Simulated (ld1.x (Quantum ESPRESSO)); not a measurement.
potassium ultrasoft: all-electron and pseudo phase curves

ld1.x (Quantum ESPRESSO) 7.5 input, shortened:

```
&input
   title='K', zed=19., rel=1, dft='PBE', iswitch=3,
   config='[Ar] 3d-2 4s1 4p0'
 /
 &inputp
   pseudotype=3, tm=.true., lloc=-1, rcloc=1.75,
   nlcc=.true., new_core_ps=.true., rcore=1.25
 /
6
3S  1  0   2.00   0.00  1.70  2.15  0.0
4S  2  0   1.00   0.00  1.70  2.15  0.0
3P  2  1   6.00   0.00  2.30  2.50  0.0
4P  3  1   0.00   0.00  2.30  2.50  0.0
3D  3  2  -2.00   0.10  1.70  2.15  0.0
3D  3  2  -2.00   2.60  1.70  2.15  0.0
 &test
   configts(1)='3s2 3p6 4s1 4p0'
 /
```

The phase is arctan(r·u′/u) with u = r·R(r), unwrapped; energies in Ry, scanned from -5 to 5 Ry. A pole is an energy at which the radial function vanishes at the test radius. The pseudo phase is shifted by a multiple of π to meet the all-electron one at the reference energy, and phase errors are pseudo minus all-electron; the curves can meet again beyond the range given. Levels narrower than the energy grid can be missing from the lists of poles.

For each channel, where are the poles, and over which energies does the pseudopotential scatter like the atom?

```json
{"channel": "s", "radius (bohr)": "2.72", "reference energy (Ry)": "-0.17", "poles, all-electron": "-2.50, 3.41", "poles, pseudo": "-2.53, -0.61", "unbroken range about the reference energy with phases within 0.05 rad": "not even at the reference energy", "phase error 1 Ry above the reference energy (rad)": "+1.158"}
{"channel": "p", "radius (bohr)": "2.72", "reference energy (Ry)": "-0.06", "poles, all-electron": "-1.19, 4.24", "poles, pseudo": "-1.13, -0.83, 0.13", "unbroken range about the reference energy with phases within 0.05 rad": "not even at the reference energy", "phase error 1 Ry above the reference energy (rad)": "-2.555"}
{"channel": "d", "radius (bohr)": "2.72", "reference energy (Ry)": "0.10", "poles, all-electron": "0.81", "poles, pseudo": "0.89, 2.11", "unbroken range about the reference energy with phases within 0.05 rad": "not even at the reference energy", "phase error 1 Ry above the reference energy (rad)": "+0.054"}
```

A Bessel basis up to 400 Ry misses an occupied level by 0.63 Ry, so cutoffs and ghosts were not judged. Its overlap operator is not positive definite in a basis up to 400 Ry (lowest eigenvalue p -19.87), so the file is unfit for use: the generalised eigenproblem breaks down once the basis is large enough, and its test numbers describe a broken file. The potential misses its own reference levels by up to 0.4 eV.

Phases in the p channel:

| E (Ry) | all-electron | pseudo |
| --- | --- | --- |
| -5.00 | 1.396 | 4.551 |
| -4.74 | 1.390 | 4.546 |
| -4.48 | 1.384 | 4.542 |
| -4.22 | 1.377 | 4.537 |
| -3.96 | 1.369 | 4.531 |
| -3.70 | 1.360 | 4.525 |
| -3.44 | 1.349 | 4.517 |
| -3.18 | 1.336 | 4.508 |
| -2.92 | 1.320 | 4.497 |
| -2.66 | 1.299 | 4.482 |
| -2.40 | 1.269 | 4.461 |
| -2.14 | 1.220 | 4.424 |
| -1.88 | 1.117 | 4.340 |
| -1.62 | 0.672 | 3.883 |
| -1.36 | -1.297 | 1.769 |
| -1.10 | -1.632 | 1.563 |
| -0.84 | -1.732 | -0.862 |
| -0.58 | -1.794 | -1.787 |
| -0.32 | -1.847 | -1.789 |
| -0.06 | -1.904 | -1.823 |
| 0.20 | -1.973 | -4.876 |
| 0.46 | -2.069 | -4.937 |
| 0.72 | -2.217 | -4.960 |
| 0.98 | -2.470 | -4.979 |
| 1.24 | -2.919 | -5.000 |
| 1.50 | -3.522 | -5.021 |
| 1.76 | -3.977 | -5.046 |
| 2.02 | -4.233 | -5.074 |
| 2.28 | -4.381 | -5.106 |
| 2.54 | -4.474 | -5.145 |
| 2.80 | -4.539 | -5.192 |
| 3.06 | -4.586 | -5.249 |
| 3.32 | -4.623 | -5.321 |
| 3.58 | -4.653 | -5.414 |
| 3.84 | -4.679 | -5.536 |
| 4.10 | -4.701 | -5.696 |
| 4.36 | -4.721 | -5.905 |
| 4.62 | -4.741 | -6.161 |
| 4.88 | -4.759 | -6.441 |

Time and hardware: the calculation behind this took 3.9 s of wall time on one thread (processor not recorded).
